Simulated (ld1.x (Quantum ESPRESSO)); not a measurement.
U, TM: configuration errors across variants

* Element: uranium
* Generator: ld1.x (Quantum ESPRESSO) 7.5
* Type: norm-conserving Troullier–Martins (Kleinman–Bylander form)
* Functional: PBE
* Relativity: scalar-relativistic
* Frozen core: [Xe] 4f14 5d10 6s2
* Valence charge: 12
* Reference configuration: 5f2.5 6p6 6d1.5 7s2 7p0
* Partial waves: 7s (bound): rc 3.15 bohr; 6d (bound): rc 3.35 bohr; 5f (bound): rc 1.50 bohr; 6p (bound): rc 2.60 bohr
* Local potential: the p channel
* Core correction: a·sin(br)/r model core, default radius (core density twice the valence density)

All-electron excitation energies from the reference (eV): (1) 5f3 6p6 6d1 7s2 7p0 -0.798; (2) 5f3 6p6 6d1 7s1 7p0 5.908; (3) 5f3 6p6 6d1 7s0 7p0 17.956; (4) 5f3 6p6 6d1.5 7s1.5 7p0 0.173; (5) 5f4 6p6 6d0 7s1 7p0 5.301; (6) 5f3 6p6 6d1 7s1.5 7p0 1.923.

The default core radius of the base comes out at 1.23 bohr.

Tests that are not counted but printed errors over 1 eV. “base”: 5f2 6p6 6d1 7s2 7p0 (solver errors, printed error -101 eV). “core correction none”: 5f2 6p6 6d1 7s2 7p0 (solver errors, printed error -100 eV). “core correction a·sin(br)/r model core inside 0.96 bohr”: 5f2 6p6 6d1 7s2 7p0 (solver errors, printed error -806 eV). “core correction a·sin(br)/r model core inside 1.06 bohr”: 5f2 6p6 6d1 7s2 7p0 (solver errors, printed error -101 eV). “core correction a·sin(br)/r model core inside 1.34 bohr”: 5f2 6p6 6d1 7s2 7p0 (solver errors, printed error -799 eV).

A true bound ghost makes a file unfit for plane-wave use even where its test errors are small: the radial tests pick states by their node count and pass the ghost by. Where a test does run into it, the solver fails or the error is huge.

Errors AE − PS in meV (a dash: test not solved or not reliable):

| change | (1) | (2) | (3) | (4) | (5) | (6) | bound ghosts |
| --- | --- | --- | --- | --- | --- | --- | --- |
| base | -58 | -89 | -168 | -77 | -384 | -68 | s |
| core correction none | -43 | -70 | -130 | -64 | -267 | -52 | s |
| core correction a·sin(br)/r model core inside 0.96 bohr | -60 | -91 | -170 | -78 | -394 | -69 | s |
| core correction a·sin(br)/r model core inside 1.06 bohr | -59 | -90 | -170 | -78 | -392 | -69 | s |
| core correction a·sin(br)/r model core inside 1.34 bohr | -57 | -87 | -166 | -76 | -372 | -66 | s |
| core correction a·sin(br)/r model core inside 1.58 bohr | -53 | -83 | -161 | -73 | -345 | -63 | s |
| core correction a·sin(br)/r model core inside 1.74 bohr | -50 | -80 | -157 | -70 | -325 | -60 | s |

**Question.** Give the same row for: core correction a·sin(br)/r model core inside 0.76 bohr.

**Answer.** -60, -91, -170, -78, -395, -70; bound ghosts: s. Not counted: 5f2 6p6 6d1 7s2 7p0 (solver errors, printed error -798 eV).

Cost: 8 timed runs behind this took 2.2 to 3.9 s of wall time each (median 2.5 s), on one thread (processor not recorded).
